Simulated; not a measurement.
Consider the cleavage of the Si–Al bond: `CO[SiH2][AlH][CH3]` + `[SiH3]S` → `CO[SiH2]S[SiH3]` + `[CH3][AlH2]`.

Program: an electronic-structure code. Geometries: PBE0-D4/def2-TZVP. ΔE: electronic, gas phase. CCSD(T)/CBS is the MP2 limit (def2-TZVPP, def2-QZVPP) plus CCSD(T) − MP2 in def2-TZVPP, frozen cores. This one scheme is used for every species. DFT in def2-TZVPP. B3LYP here is the variant with VWN-RPA as its local correlation; programs differ in this. One conformer a species, not always the lowest.

CCSD(T)/CBS gives -20.6 kcal/mol.

Q: Another level gave -22.8 kcal/mol. Which?
A. HF/def2-TZVPP
B. CCSD/def2-TZVPP
C. MP2/def2-TZVPP
D. B3LYP/def2-TZVPP

A: C. MP2/def2-TZVPP -22.8, B3LYP -18.0, CCSD/def2-TZVPP -19.4, HF/def2-TZVPP -20.6 kcal/mol.

Largest T1 diagnostic among the species: 0.012.

From PBE to PBE0 (25 % exact exchange), in def2-TZVPP and without D4, ΔE moves by −1.4 kcal/mol. The D4 term adds −2.0 kcal/mol with B3LYP and −1.0 kcal/mol with PBE0; it sums over pairs of atoms, weighted by their polarisabilities, and B3LYP, whose exchange is more repulsive, gets the larger term.

CCSD(T)/CBS has its own doubt, a few kJ/mol and more with outer-core shells, so smaller differences from it don't rank the levels.

Wall-clock times of runs on species here (6 to 14 atoms): PBE0-D4/def2-TZVPP single point (4 runs), 1.2 to 4.9 s each on 2 to 4 threads; CCSD(T)/def2-QZVPP single point, 6.2 min on 2 threads. The processor was Arm Neoverse V1 (where recorded). Some hosts were shared with other jobs. The program was a development build.
